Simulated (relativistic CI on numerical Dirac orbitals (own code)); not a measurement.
Electric-dipole lines of No⁺

Calculated at this level of theory: Dirac-Coulomb-Breit CI, separate exchange-only KLI orbitals for each configuration, model QED, valence Slater integrals scaled by 0.85, P86 correlation energy added to each configuration (own radial code, finite nucleus).

CI space (outside the closed core [Rn]): 5f¹⁴7s, 5f¹⁴7p, 5f¹⁴6d, 5f¹³7s², 5f¹⁴7d, 5f¹³7s6d, 5f¹⁴8s, 5f¹⁴8p, 5f¹³7s7p, 5f¹⁴9s, 5f¹⁴6f, 5f¹⁴8d, 5f¹⁴9p. Double excitations out of closed p, d and f shells are left out; levels of such configurations are missing from the list, as are those of other unlisted configurations, and high levels can miss mixing partners.

```csv
λ vac (nm),Lower,Upper,A (s⁻¹),log gf,S velocity/length
126.58,5f¹⁴7s ²S1/2 [1],5f¹⁴9p ²P°3/2 [79],2.31e+08,-0.65,0.74
127.34,5f¹⁴7s ²S1/2 [1],5f¹⁴9p ²P°1/2 [78],2.83e+08,-0.86,0.58
137.95,5f¹⁴7s ²S1/2 [1],5f¹³7s6d ²P°1/2 [69],1.13e+09,-0.19,0.51
141.34,5f¹⁴7s ²S1/2 [1],5f¹³7s6d ²P°3/2 [67],1.08e+09,0.11,0.60
150.08,5f¹⁴7s ²S1/2 [1],5f¹³7s6d ²D°3/2 [57],1.17e+08,-0.80,0.67
157.92,5f¹⁴7s ²S1/2 [1],5f¹⁴8p ²P°3/2 [53],2.00e+08,-0.52,0.69
198.06,5f¹⁴7p ²P°1/2 [3],5f¹⁴8d ²D3/2 [74],1.20e+08,-0.55,0.69
207.59,5f¹³7s² ²F°5/2 [17],5f¹³7s7p ²F5/2 [82],1.39e+09,0.73,0.69
207.82,5f¹³7s² ²F°7/2 [2],5f¹³7s7p ²F7/2 [68],1.50e+09,0.89,0.69
212.79,5f¹³7s6d ²F°5/2 [18],5f¹³7s7p ²F5/2 [82],1.05e+08,-0.37,0.66
213.35,5f¹³7s² ²F°5/2 [17],5f¹³7s7p ²G7/2 [81],1.42e+09,0.89,0.68
213.91,5f¹³7s² ²F°7/2 [2],5f¹³7s7p ²G9/2 [65],1.53e+09,1.02,0.68
215.14,5f¹³7s² ²F°5/2 [17],5f¹³7s7p ²D3/2 [80],1.45e+09,0.60,0.67
215.32,5f¹³7s² ²F°7/2 [2],5f¹³7s7p ²D5/2 [64],1.55e+09,0.81,0.67
218.85,5f¹³7s6d ²F°5/2 [18],5f¹³7s7p ²G7/2 [81],9.03e+07,-0.29,0.72
220.74,5f¹³7s6d ²F°5/2 [18],5f¹³7s7p ²D3/2 [80],9.11e+07,-0.57,0.73
232.08,5f¹⁴7p ²P°3/2 [7],5f¹⁴8d ²D5/2 [76],9.07e+07,-0.36,0.78
235.01,5f¹⁴6d ²D3/2 [4],5f¹⁴6f ²F°5/2 [63],1.77e+08,-0.06,0.93
241.98,5f¹⁴6d ²D5/2 [5],5f¹⁴6f ²F°7/2 [62],3.22e+08,0.35,0.93
274.99,5f¹⁴7p ²P°1/2 [3],5f¹⁴7d ²D3/2 [52],2.22e+08,0.00,0.91
291.70,5f¹⁴7s ²S1/2 [1],5f¹⁴7p ²P°3/2 [7],2.32e+08,0.07,0.84
342.92,5f¹⁴7p ²P°3/2 [7],5f¹⁴7d ²D5/2 [54],2.18e+08,0.36,0.99
349.70,5f¹⁴7p ²P°3/2 [7],5f¹⁴7d ²D3/2 [52],4.13e+07,-0.52,0.91
365.32,5f¹⁴7p ²P°1/2 [3],5f¹⁴8s ²S1/2 [32],8.29e+07,-0.48,1.03
377.16,5f¹⁴7s ²S1/2 [1],5f¹⁴7p ²P°1/2 [3],1.25e+08,-0.27,0.69
483.50,5f¹³7s6d ²F°5/2 [61],5f¹³7s7p ²F5/2 [82],2.61e+07,-0.26,0.54
493.56,5f¹³7s6d ²F°7/2 [30],5f¹³7s7p ²F7/2 [68],4.26e+07,0.09,0.57
499.56,5f¹³7s6d ⁴D°7/2 [12],5f¹³7s7p ⁴F9/2 [43],5.49e+06,-0.69,0.54
510.06,5f¹⁴7p ²P°3/2 [7],5f¹⁴8s ²S1/2 [32],1.25e+08,-0.01,1.02
544.01,5f¹³7s6d ⁴F°9/2 [14],5f¹³7s7p ⁴F9/2 [43],9.16e+06,-0.39,0.51
564.74,5f¹³7s6d ²G°7/2 [16],5f¹³7s7p ²F7/2 [44],5.01e+06,-0.72,0.58
619.61,5f¹³7s6d ⁴G°5/2 [47],5f¹³7s7p ⁴D3/2 [72],1.87e+07,-0.36,0.61
623.05,5f¹³7s6d ²G°9/2 [19],5f¹³7s7p ²F7/2 [44],2.07e+07,-0.02,0.55
631.30,5f¹³7s6d ⁴G°7/2 [49],5f¹³7s7p ⁴F5/2 [75],2.03e+07,-0.14,0.55
631.65,5f¹³7s6d ⁴G°11/2 [21],5f¹³7s7p ⁴F9/2 [43],1.94e+07,0.06,0.50
636.37,5f¹³7s6d ²G°7/2 [20],5f¹³7s7p ²F5/2 [42],1.65e+07,-0.22,0.60
637.61,5f¹³7s6d ²F°5/2 [18],5f¹³7s7p ²D3/2 [40],9.54e+06,-0.63,0.71
643.96,5f¹³7s6d ²G°9/2 [50],5f¹³7s7p ⁴F7/2 [77],1.96e+07,-0.01,0.52
685.74,5f¹³7s6d ⁴G°11/2 [21],5f¹³7s7p ⁴G11/2 [38],5.79e+06,-0.31,0.75
688.26,5f¹⁴8p ²P°1/2 [51],5f¹⁴8d ²D3/2 [74],2.74e+07,-0.11,0.91
711.89,5f¹⁴8p ²P°3/2 [53],5f¹⁴8d ²D5/2 [76],1.61e+07,-0.13,1.04
807.64,5f¹³7s6d ²H°9/2 [9],5f¹³7s7p ²G7/2 [26],6.80e+06,-0.27,0.52
941.64,5f¹³7s6d ²D°5/2 [13],5f¹³7s7p ²F5/2 [29],3.10e+06,-0.61,0.74
963.55,5f¹⁴8p ²P°1/2 [51],5f¹⁴9s ²S1/2 [70],1.72e+07,-0.32,0.97
971.37,5f¹³7s6d ⁴H°7/2 [33],5f¹³7s7p ⁴G5/2 [55],4.91e+06,-0.38,0.60
```

Terms are leading LS components. Brackets give the number of a level in order of energy, since labels repeat. The list gives strong lines, with weight on those to low levels, and without lines across small gaps between configurations, and without 38 lines that miss the measured interval by over 3.5 %, start from a term whose rates miss tabulated ones by over 60 %, have gauges far apart or, lacking measured levels, span too small a gap for the errors found; lines with a level outside our table were not tested and can miss by more. Levels whose partners in the same complex of configurations lie outside the list can be far off, and so can their lines. Rates are taken at the computed energies, electric ones in the length gauge. A velocity-to-length ratio far from 1 marks an uncertain rate.

For a near-neutral ion this model can misplace configurations by up to about 10,000 cm⁻¹ (more where the count of f electrons changes) and terms by 10 to 25 % of their spread. Rates follow the energies as ν³ (E1, M1) or ν⁵ (E2), so they and the lifetimes can be off by large factors. The fine structure of a lone outer electron comes out too small, for d and f at times inverted, and misplaced configurations move strength between like terms.

LS names give the leading component of a level, which can be under half, so a name can repeat, a term be missing and a line seem to break the LS rules.

Cost: the run behind this took 2.7 s of wall time on one thread of Intel Xeon Platinum 8488C (Sapphire Rapids). The host was shared with other jobs.
